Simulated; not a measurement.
Relaxation path of H2Li2 (start arrangement: centred triangle, atoms in the order Li-H-Li-H). Level of theory: MP2/def2-TZVP, restricted, no frozen orbitals.

```xyz
4

Li     0.0000     0.0000     0.0000
H      1.9239     0.0000     0.0000
Li    -0.9619     1.6661     0.0000
H     -0.9619    -1.6661     0.0000
```
Charge 0, spin multiplicity 1.

Energy above the end point at the optimiser's evaluations (trial steps that it rejected included):

```
evaluation  kcal/mol
----------  --------
1             107.16
2              84.41
3              67.56
4              53.14
5              37.58
6              20.96
7               7.85
8               0.31
9               0.18
10              0.00
11              0.00
```

Distances along the way (Å):

```
evaluation  Li1–Li3  Li1–H2  Li1–H4  H2–Li3
----------  -------  ------  ------  ------
1              1.92    1.92    1.92    3.33
3              2.27    1.68    1.68    3.10
5              2.51    1.67    1.67    2.74
7              2.42    1.74    1.74    2.09
9              2.30    1.72    1.72    1.71
11             2.27    1.73    1.73    1.73
```

Outcome: the atoms rearrange to a network that is planar, 4 bonds (2 H with 2 neighbours, 2 Li with 2 neighbours); minimum (D2h).
